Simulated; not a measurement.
Species: Rn77+. Configuration: [He] 2s2 2p5 (the NIST ground configuration). All-electron calculation, Dirac Kohn-Sham, LDA (Slater exchange, Perdew-Wang correlation), spin-unpolarised, spherical densities, finite nucleus; open shells fill j = l - 1/2 first; Fermi nuclear charge, rms radius 5.6915 fm. Program: a radial shooting solver on a logarithmic mesh with Libxc functionals. Some entries of the table are withheld. Estimate them.

orbital  occ.  eigenvalue (hartree)  <r> (bohr)  <r^2> (bohr^2)
1s1/2       2             -3910.599     0.01504             (1)
2s1/2       2             -932.9214         (2)        0.004520
2p1/2       2             -914.5341         (3)             (4)
2p3/2       3             -808.8546         (5)             (6)
3s1/2       0             -388.6893      0.1476         0.02501
3p1/2       0             -382.5562      0.1371             (7)
3p3/2       0             -352.6794      0.1502             (8)

Answer. 
(1) 1s1/2 <r^2> (bohr^2): 0.0003149
(2) 2s1/2 <r> (bohr): 0.06140
(3) 2p1/2 <r> (bohr): 0.04996
(4) 2p1/2 <r^2> (bohr^2): 0.003130
(5) 2p3/2 <r> (bohr): 0.05892
(6) 2p3/2 <r^2> (bohr^2): 0.004209
(7) 3p1/2 <r^2> (bohr^2): 0.02196
(8) 3p3/2 <r^2> (bohr^2): 0.02616

Cost: the calculation behind this took 0.06 s of wall time on one thread (processor not recorded).
